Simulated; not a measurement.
Start from `[CH3][Zn][CH2]Cl` and change one atom or group to get `C[CH2][Zn][CH3]`.

PBE0-D4/def2-TZVP geometries, multiplicity 1. Each molecule was computed in one conformer, which needn't be the lowest.

Scalar relativity is left out up to krypton.

```
                                          property  `[CH3][Zn][CH2]Cl`
             LUMO energy (ωB97M-V/def2-TZVPP) / eV                0.96
             HOMO–LUMO gap (B3LYP/def2-TZVPP) / eV                6.16
                 HOMO energy (PBE/def2-TZVPP) / eV               -5.86
               LUMO energy (B3LYP/def2-TZVPP) / eV               -0.67
size of the dipole moment (ωB97M-V/def2-TZVPP) / D                2.14
               HOMO energy (B3LYP/def2-TZVPP) / eV               -6.83
```

(1) What does the change do to each property? (Estimate.)

## Answers

(1) The program gave:
| property | `C[CH2][Zn][CH3]` | shift |
| --- | --- | --- |
| LUMO energy (ωB97M-V/def2-TZVPP) / eV | 1.31 | 0.35 |
| HOMO–LUMO gap (B3LYP/def2-TZVPP) / eV | 6.32 | 0.16 |
| HOMO energy (PBE/def2-TZVPP) / eV | -5.65 | 0.21 |
| LUMO energy (B3LYP/def2-TZVPP) / eV | -0.23 | 0.44 |
| size of the dipole moment (ωB97M-V/def2-TZVPP) / D | 0.13 | -2.01 |
| HOMO energy (B3LYP/def2-TZVPP) / eV | -6.56 | 0.27 |

With PBE0 the HOMO rises by 0.29 eV and the LUMO rises by 0.44 eV, so the gap widens by about 0.15 eV. PBE moves the HOMO by 0.21 eV and ωB97M-V by 0.31 eV. Dipoles are sizes alone; their direction can turn.

B3LYP here is the variant with VWN-RPA as its local correlation; programs differ in this.

Positive LUMOs are unbound, so they and the gaps depend on the basis.

Wall-clock times of runs on species here (9 to 12 atoms): PBE0-D4/def2-TZVPP single point (2 runs), 5.5 to 11 s each on 2 to 4 threads; PBE0-D4/def2-TZVP relaxation (2 runs), 10 to 33 s each on 2 to 4 threads, plus one NVIDIA H100 GPU for one of the runs; B97M-V/def2-TZVPP single point, 24 s on 2 threads; PBE0-D4/def2-TZVP vibrational analysis, 99 s on one NVIDIA H100 GPU, with 2 threads. They ran on AMD EPYC 7R13 or Arm Neoverse N1. The hosts and some GPUs were shared, and the program was a development build.
